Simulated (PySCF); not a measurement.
Isomers of C3H10OSSi2, one GFN2-xTB conformer each. Single-point energies are computed at PBE0/pcSseg-1 (PySCF, gas phase, no added dispersion term), electronic only.

```csv
SMILES,GFN2-xTB relative energy (kJ/mol)
C=CO[SiH2]SC[SiH3],189.9
S[SiH2]O[SiH2]C1CC1,6.5
C/C=C\S[SiH2]O[SiH3],0.0
```

Conformers: `[CH2:1]=[CH:2][O:3][SiH2:4][S:5][CH2:6][SiH3:7]` with C1–C2–O3–Si4 0°, C2–O3–Si4–S5 60°, O3–Si4–S5–C6 171°, Si4–S5–C6–Si7 90°; `[SH:1][SiH2:2][O:3][SiH2:4][CH:5]1[CH2:6][CH2:7]1` with H–S1–Si2–O3 180°, S1–Si2–O3–Si4 32°, Si2–O3–Si4–C5 54°, O3–Si4–C5–C6 96°; `[CH3:1]/[CH:2]=[CH:3]\[S:4][SiH2:5][O:6][SiH3:7]` with C2–C3–S4–Si5 -179°, C3–S4–Si5–O6 180°, S4–Si5–O6–Si7 -4°.

What does PBE0/pcSseg-1 give for the same structures?

```tsv
SMILES	PBE0/pcSseg-1 E (Eh)	PBE0/pcSseg-1 (kJ/mol)	GFN2-xTB (kJ/mol)	point group
S[SiH2]O[SiH2]C1CC1	-1172.14096	0.0	6.5	C1
C/C=C\S[SiH2]O[SiH3]	-1172.13033	27.9	0.0	–
C=CO[SiH2]SC[SiH3]	-1172.07735	167.0	189.9	C1
```

GFN2-xTB puts C/C=C\S[SiH2]O[SiH3] lowest instead; measured from each level's own lowest isomer, the values differ by up to 27.9 kJ/mol (C/C=C\S[SiH2]O[SiH3]: 0.0 against 27.9). As drawn, the lowest has a three-membered ring and an S–H bond, which the highest lacks; the highest has a C=C bond outside aromatic rings, which the lowest lacks.

Which frontier levels, dipoles and rotational constants go with these structures?

| SMILES | HOMO (eV, PBE0/pcSseg-1) | LUMO (eV) | dipole (D) | A, B, C (MHz) |
| --- | --- | --- | --- | --- |
| S[SiH2]O[SiH2]C1CC1 | -7.31 | 0.12 | 1.46 | 2885, 652.6, 619.7 |
| C/C=C\S[SiH2]O[SiH3] | -6.31 | -0.22 | 0.40 | 4329, 557.0, 501.0 |
| C=CO[SiH2]SC[SiH3] | -6.82 | -0.33 | 1.27 | 3024, 663.3, 635.0 |

As an exercise, what shares would exp(−E/RT) give at 2000 K from these electronic energies alone (no entropy, no degeneracies)?

RT = 16.629 kJ/mol: S[SiH2]O[SiH2]C1CC1 84.3 %, C/C=C\S[SiH2]O[SiH3] 15.7 %, C=CO[SiH2]SC[SiH3] under 0.1 %.

Timing: 3 timed runs behind this (PBE0/pcSseg-1 NMR shielding; inputs of 17 atoms) took 48 s to 2 min of wall time each, on one thread of Arm Neoverse V1 or Intel Xeon at 2.5 GHz (where recorded). Some hosts were shared, so the times are rough.
